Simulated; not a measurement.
Cn, 112 electrons, occupied as [Rn] 5f14 6d9.5 7s2 7d0.5 (fractional occupations, a model configuration). Method: Dirac Kohn-Sham, LDA (Slater exchange, Perdew-Zunger correlation), spin-unpolarised, spherical densities, finite nucleus; open shells are shared between the two j in proportion to 2j + 1; Fermi nuclear charge, rms radius 6.07 fm (estimated from 0.836 A^(1/3) + 0.57 fm); computed with a radial shooting solver on a logarithmic mesh with Libxc functionals.

Unscreened Slater integrals over Kohn-Sham orbitals (eV). Large and small components are both included.

\begin{tabular}{lr}
integral & value \\ \hline
F0(7d5/2,7d5/2) & 1.5631 \\
F2(7d5/2,7d5/2) & 0.86151 \\
F4(7d5/2,7d5/2) & 0.57358 \\
F0(7d5/2,7d3/2) & 1.5699 \\
F2(7d5/2,7d3/2) & 0.86157 \\
G2(7d5/2,7d3/2) & 0.86146 \\
G4(7d5/2,7d3/2) & 0.57275 \\
F0(7d5/2,6d5/2) & 1.9780 \\
F2(7d5/2,6d5/2) & 0.068573 \\
F4(7d5/2,6d5/2) & 0.011767 \\
G0(7d5/2,6d5/2) & 0.0054914 \\
G2(7d5/2,6d5/2) & 0.0062923 \\
G4(7d5/2,6d5/2) & 0.0049118 \\
F0(7d5/2,7s1/2) & 1.9754 \\
G2(7d5/2,7s1/2) & 0.0067089 \\
F0(7d3/2,7d3/2) & 1.5768 \\
F2(7d3/2,7d3/2) & 0.86189 \\
F0(7d3/2,6d5/2) & 2.0063 \\
F2(7d3/2,6d5/2) & 0.072677 \\
G2(7d3/2,6d5/2) & 0.0056998 \\
G4(7d3/2,6d5/2) & 0.0045382 \\
F0(7d3/2,7s1/2) & 2.0039 \\
G2(7d3/2,7s1/2) & 0.0094660 \\
F0(6d5/2,6d5/2) & 13.878 \\
F2(6d5/2,6d5/2) & 7.2745 \\
F4(6d5/2,6d5/2) & 4.8366 \\
F0(6d5/2,7s1/2) & 11.525 \\
G2(6d5/2,7s1/2) & 4.2888 \\
F0(7s1/2,7s1/2) & 10.298 \\
\end{tabular}

Time and hardware: the calculation behind this needed 0.33 s of wall time on one thread of Intel Xeon Platinum 8259CL. The host was shared with other jobs, which can slow a run.
